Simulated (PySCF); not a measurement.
**What moves σ(Ga)?**

GIAO PBE0/pcSseg-1 on PBE0-D3(BJ)/def2-SVP geometries (PySCF, gas phase, non-relativistic):

| SMILES | IAO charge (e) of Ga | σ(Ga) (ppm) |
| --- | --- | --- |
| CC(=O)c1cc[n+]([GaH3-])cc1 | 0.208 | 1485.0 |
| [SiH3]Cc1cc[n+]([GaH3-])cc1 | 0.203 | 1490.7 |
| FB(F)c1cc[n+]([GaH3-])cc1 | 0.209 | 1482.9 |
| N#Cc1cc[n+]([GaH3-])cc1 | 0.212 | 1478.1 |
| FC(F)(F)c1cc[n+]([GaH3-])cc1 | 0.210 | 1480.6 |
| CSc1cc[n+]([GaH3-])cc1 | 0.206 | 1486.1 |
| COc1cc[n+]([GaH3-])cc1 | 0.202 | 1492.4 |
| [GaH3-][n+]1ccc(C2CC2)cc1 | 0.202 | 1491.8 |
| Clc1cc[n+]([GaH3-])cc1 | 0.208 | 1484.4 |
| CC(=S)c1cc[n+]([GaH3-])cc1 | 0.207 | 1486.9 |
| [GaH3-][n+]1ccc(Br)cc1 | 0.208 | 1484.4 |

Task: Fit σ(Ga) as a line in the IAO charge of Ga. How well does it hold?

Result: σ = 1767.2 − 1361.0 x, with x in e; correlation -0.99, rms deviation 0.7 ppm, largest 1.4 ppm at `CC(=S)c1cc[n+]([GaH3-])cc1`. A charge says how many electrons sit at the atom, not how easily they circulate, so such a line holds only within like compounds.

Task: A further member, `O=COc1cc[n+]([GaH3-])cc1`, has x = 0.206. What does the line predict, and what does the calculation give?

Result: The line gives 1486.8 ppm; the calculation 1486.5 ppm, a difference of -0.3 ppm, within the usual scatter of the fit.

Spin–orbit effects of the fourth-row atoms are absent.

Timing: 12 timed runs behind this (PBE0/pcSseg-1 NMR shielding; inputs of 15 to 22 atoms) took 31 s to 1.9 min of wall time each (median 62 s), on one thread of various Arm Neoverse processors. The hosts were shared with other jobs, which can slow a run.
